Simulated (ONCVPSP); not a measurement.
**copper: ONCV pseudisation with PBE, scalar-relativistic reference atom.**

Cu (Z = 29), optimised norm-conserving Vanderbilt (ONCV), made with ONCVPSP 4.0.1 (PBE, scalar-relativistic). Core [Ne], reference 3s2 3p6 3d10 4s1. Waves: 3s+4s: rc 1.45 bohr, ncon 4, nbas 8, qcut 9 1/bohr, 3 projectors, debl 1.1 Ha; 3p: rc 1.05 bohr, ncon 4, nbas 7, qcut 15.5 1/bohr, 2 projectors, debl 1.1 Ha; 3d: rc 1.45 bohr, ncon 4, nbas 8, qcut 11.1 1/bohr, 2 projectors, debl 2.4 Ha. Local part: polynomial inside 0.90 bohr (lpopt 5, dvloc0 0 Ha). Core correction: Teter function fitted to the true core (icmod 2), fcfact 0.65.

In the p channel the program set the typed energies aside and used -2.651, 0.250 Ha.

All-electron outer shells of the reference configuration (PBE, scalar-relativistic, ld1.x):

```csv
shell,level (eV),outermost node (bohr),outermost maximum (bohr)
2p,-916.98,–,0.16
3s,-114.70,0.29,0.61
3p,-72.14,0.26,0.62
3d,-5.04,–,0.60
4s,-4.61,0.89,2.27
```

Results:

```
Cutoffs needed             : 49 Ha and 55 Ha (the cutoffs (Ha) at which the residual kinetic energy of the hardest occupied pseudo-wave falls to 1 and 0.1 mHa per electron)
Ghost test                 : no bound ghost flagged; no localised positive-energy state flagged
Configuration tests        : 1 of 4 tests not solved or not reliable
rms error of d²Exc/dni dnj : 4.30 mHa without and 1.13 mHa with the model core
```

Generation and tests took about 3.8 s on one core of a shared server CPU.
